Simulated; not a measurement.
Task: Isoelectronic series with 39 electrons, all held in the configuration [Kr] 4d1 5s2, which need not be the ground one along the series. Calculated with a radial shooting solver on a logarithmic mesh with Libxc functionals: scalar-relativistic Kohn-Sham, PBE, spin-polarised, spherical densities, point nucleus; open shells are filled with parallel spins first (spin-orbit coupling, left out, can overturn this in heavy ions). Total energies (hartree) and orbital eigenvalues (eV):

ion,E (hartree),5s down,5s up,4d up
Ru5+,-4523.48537,-55.0695,-55.4924,-76.8764
In10+,-5845.88744,-140.5184,-141.0304,-202.9919
Xe15+,-7356.58112,-257.0564,-257.6660,-375.1139
Pr20+,-9061.0796,-404.2680,-404.9803,-591.7921
Gd25+,-10966.0859,-582.4516,-583.2706,-852.4977
Tm30+,-13079.6124,-792.2865,-793.2165,-1157.064
W35+,-15411.2126,-1034.749,-1035.794,-1505.511
Au40+,-17972.3242,-1311.104,-1312.271,-1897.968
Po45+,-20776.7570,-1622.944,-1624.240,-2334.641
Ac50+,-23841.3961,-1972.257,-1973.688,-2815.790
Es60+,-30840.9926,-2793.949,-2795.686,-3912.752
Rf65+,-34837.6203,-3273.634,-3275.547,-4529.239
Mt70+,-39224.7136,-3806.144,-3808.255,-5191.516
Fl75+,-44070.5264,-4399.296,-4401.635,-5899.881

Estimate the row of Pu55+.

Result: E (hartree) -27187.2400; 5s down -2361.533; 5s up -2363.112; 4d up -3341.717.

Time and hardware: 15 timed runs behind this needed 0.3 to 0.47 s of wall time each (median 0.38 s), on one thread (processor not recorded).
